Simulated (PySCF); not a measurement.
Ligands exchanged one at a time, Al N(CH3)2-I. Isolated molecules, 0 K electronic values unless said otherwise. One relaxed conformer stands for each flexible species; it need not be the lowest. Strings in code marks are SMILES.

The brightest of the four lowest singlets (TDA) from two functionals at the same geometries (B3LYP-D3(BJ)/def2-SVP), both in PySCF: PBE-D3(BJ)/def2-TZVP and B3LYP-D3(BJ)/def2-TZVP. B3LYP has the VWN-RPA correlation part, as in Gaussian. Excitations are Tamm–Dancoff values on a coarser integration grid. The basis has no diffuse functions, so Rydberg states are missing or too high.

```
species                                                                     PBE-D3(BJ)/def2-TZVP (eV)  B3LYP-D3(BJ)/def2-TZVP (eV)
--------------------------------------------------------------------------  -------------------------  ---------------------------
0 of 3 N(CH3)2 replaced by I (`C[N](C)[Al]([N](C)C)[N](C)C`)                                     4.98                         5.53
1 of 3 N(CH3)2 replaced by I                                                                     4.67                         5.19
2 of 3 N(CH3)2 replaced by I (`[I][Al]([I])[N](C)C` (C–N–Al–I torsion 0°))                       4.59                         5.06
```

Over these rows, drawn at random from the members with no instability flagged (it was tested for open shells, ions and some series alone), PBE minus B3LYP-D3(BJ): mean -0.51 eV, from -0.54 eV to -0.46 eV.
